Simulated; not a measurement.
Reaction (ligand exchange at the In–F bond): `[F][InH][F]` + `N#CO` → `N#C[O][InH][F]` + H–F

Computed with an electronic-structure code on PBE0-D4/def2-TZVP structures; ΔE is electronic, products minus reactants. CCSD(T)/CBS adds triple-zeta CCSD(T) − MP2 to the extrapolated MP2 energy (def2 sets, frozen cores). This one scheme is used for every species. Functionals use def2-TZVPP. Elements past krypton have def2 core potentials. For In outer-core shells are correlated without core-valence functions, which leaves a few kJ/mol of doubt a bond. Each species was taken in one conformer, which may not be the lowest.

```
     level  ΔE (eV)
   PBE0-D4    -0.05
r2SCAN0-D4    -0.06
```

Task: What does CCSD(T)/CBS give? (Best estimate.)

Result: the program gave: -0.10 eV. The listed levels differ from it by 0.05, 0.04 eV.

Largest T1 diagnostic among the species: 0.017.

At CCSD(T), def2-SVP lies +0.09 eV from the extrapolated value and def2-TZVPP −0.00 eV. In def2-TZVPP, CCSD(T) changes the Hartree–Fock value by −0.07 eV (the triples alone add −0.01 eV) and MP2 changes it by −0.11 eV. Leaving LDA and LC-ωPBE aside and taking each functional with its dispersion term where it has one, the values, not all of them listed here, spread over 0.09 eV, from PBE-QIDH to B97M-V. LDA lies −0.04 eV from PBE without D4.

CCSD(T)/CBS has its own doubt, a few kJ/mol and more with outer-core shells, so smaller differences from it don't rank the levels.

Wall times of runs on species here (2 to 6 atoms): CCSD(T)/def2-SVP single point (4 runs), 0.15 to 8 s each; PBE0-D4/def2-TZVPP single point (4 runs), 0.15 to 3.5 s each; CCSD(T)/def2-TZVPP single point (4 runs), 0.25 s to 2.7 min each; PBE0-D4/def2-TZVP vibrational analysis (4 runs), 1.2 s to 2.2 min each. They ran on 2 threads of AMD EPYC 7R13 or Arm Neoverse V1 (where recorded). Some hosts were shared, so the times are rough. The program was a development build.
